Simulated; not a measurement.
One change: `BN(C(C)C)[SiH](C)C` becomes `BN([SiH2]C)[SiH](C)C`.

PBE0-D4/def2-TZVP geometries, multiplicity 1. Each molecule was computed in one conformer, which needn't be the lowest.

| property | `BN(C(C)C)[SiH](C)C` |
| --- | --- |
| size of the dipole moment (B3LYP/def2-TZVPP) / D | 2.21 |
| HOMO–LUMO gap (B3LYP/def2-TZVPP) / eV | 7.20 |
| HOMO–LUMO gap (PBE0/def2-TZVPP) / eV | 7.64 |
| size of the dipole moment (ωB97M-V/def2-TZVPP) / D | 2.22 |
| HOMO energy (PBE0/def2-TZVPP) / eV | -7.58 |
| LUMO energy (PBE/def2-TZVPP) / eV | -0.89 |

Task: Give the same properties after the change, and the shifts. (Best estimate.)

Result: The calculation gave: 
| property | `BN([SiH2]C)[SiH](C)C` | shift |
| --- | --- | --- |
| size of the dipole moment (B3LYP/def2-TZVPP) / D | 1.71 | -0.50 |
| HOMO–LUMO gap (B3LYP/def2-TZVPP) / eV | 7.20 | 0.00 |
| HOMO–LUMO gap (PBE0/def2-TZVPP) / eV | 7.63 | -0.01 |
| size of the dipole moment (ωB97M-V/def2-TZVPP) / D | 1.71 | -0.51 |
| HOMO energy (PBE0/def2-TZVPP) / eV | -7.97 | -0.39 |
| LUMO energy (PBE/def2-TZVPP) / eV | -1.30 | -0.41 |

Dipoles are sizes alone; their direction can turn.

Positive LUMOs are unbound, so they and the gaps depend on the basis.

B3LYP here is the variant with VWN-RPA as its local correlation; programs differ in this.

Wall-clock times of runs on species here (21 to 24 atoms): PBE0-D4/def2-TZVPP single point (2 runs), 4.1 to 9 s each; PBE0-D4/def2-TZVP relaxation (2 runs), 21 to 52 s each. They ran on one NVIDIA H100 GPU, with 4 threads of AMD EPYC 7R13. The hosts and some GPUs were shared, so the times are rough. The program was a development build.
